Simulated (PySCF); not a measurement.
AlClF₂H₂S, neutral, multiplicity 1. Atoms are numbered in the order given.

```xyz
7

Al     0.5902     0.0813     0.1375
F      1.7601    -0.6747    -0.7654
F      0.6810    -0.0747     1.7946
Cl    -0.2664     1.8477    -0.6157
S     -1.3422    -1.4736    -0.1088
H     -1.3861    -1.6739     1.2293
H     -2.2511    -0.4720    -0.0721
```

Geometry optimised at PBE0-D3(BJ)/def2-SVP. The structure was generated by enumeration; whether it is a known compound was not checked.

Method: PySCF with KT2/pcSseg-1.

GIAO shieldings, no solvent; atoms listed in one row are averaged. δ = σ(ref) − σ: ¹⁹F against CFCl3 (σ = 127.1 ppm); ³⁵Cl against HCl (σ = 945.4 ppm); ³³S against H2S (σ = 723.0 ppm); ¹H against TMS (σ = 31.47 ppm), references at their B3LYP-D3(BJ)/def2-TZVP geometries, non-relativistic (without spin–orbit terms, shifts of atoms bonded to Cl or Br come out too high).

```json
[
 {"nucleus": "¹⁹F", "atoms": "F3", "count": "1", "δ (ppm)": "-183.4"},
 {"nucleus": "¹⁹F", "atoms": "F2", "count": "1", "δ (ppm)": "-193.3"},
 {"nucleus": "³⁵Cl", "atoms": "Cl4", "count": "1", "δ (ppm)": "-3.4"},
 {"nucleus": "³³S", "atoms": "S5", "count": "1", "δ (ppm)": "66.4"},
 {"nucleus": "¹H", "atoms": "H6", "count": "1", "δ (ppm)": "3.31"},
 {"nucleus": "¹H", "atoms": "H7", "count": "1", "δ (ppm)": "3.03"}
]
```
